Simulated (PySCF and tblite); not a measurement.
The numbers below are computed, except where a source is named.
# Dynamics report: rotation

System: C4H6BClSi, numbered as in [Cl:1][BH:2][C:3]1=[CH:4][SiH2:5][CH:6]=[CH:7]1.

Motion: rotation about the B2–C3 bond (torsion Cl1–B2–C3–C4 from 0° to 180°, rising). The path came from a restrained scan, a climbing-image band and a saddle search at GFN2-xTB; energies are PBE0/pcSseg-1 + D3(BJ)//GFN2-xTB, thermal terms GFN2-xTB. Rates follow Eyring's equation with the number of equivalent paths and no tunnelling. Programs: tblite and PySCF.

```
 point  symmetry  E(GFN2) kcal/mol  E(DFT) kcal/mol  ZPE change kcal/mol  lowest mode cm⁻¹  dipole D
 start        Cs               0.0              0.0                 0.00                56      1.50
saddle        C1               3.3              5.7                -0.36               78i      0.78
   end        Cs               0.1             -1.2                 0.03                44      1.68
```

```
Electronic barrier                                      : 5.7 kcal/mol
Barrier with zero-point energy                          : 5.3 kcal/mol
ΔH‡ (298 K)                                             : 4.9 kcal/mol
ΔS‡ (298 K, symmetry apart)                             : -2.8 cal/(mol K)
Paths                                                   : 2 equivalent paths
End point                                               : a different minimum
Mean lifetime of the start against this motion at 298 K : 1.3 ns
Cost                                                    : 50 s on 1 thread of Arm Neoverse V2, on a host shared with other jobs (rough), peak memory 0.76 GiB, launched as `OMP_NUM_THREADS=1 python ens_run.py task.json out`
```

```csv
T/K,ΔG‡ kcal/mol,k s⁻¹,ΔG kcal/mol,k back s⁻¹
150,5.5,7×10⁴,-1.1,1620
200,5.5,7.3×10⁶,-1.1,4.5×10⁵
250,5.6,1.2×10⁸,-1.1,1.3×10⁷
298,5.8,7.6×10⁸,-1.1,1.2×10⁸
350,5.9,3.1×10⁹,-1.1,6.6×10⁸
400,6.0,8.7×10⁹,-1.1,2.2×10⁹
500,6.3,3.7×10¹⁰,-1.1,1.3×10¹⁰
```

ΔG and ΔG‡ leave out symmetry numbers and mirror images; rates count paths: 2 out, 2 back.
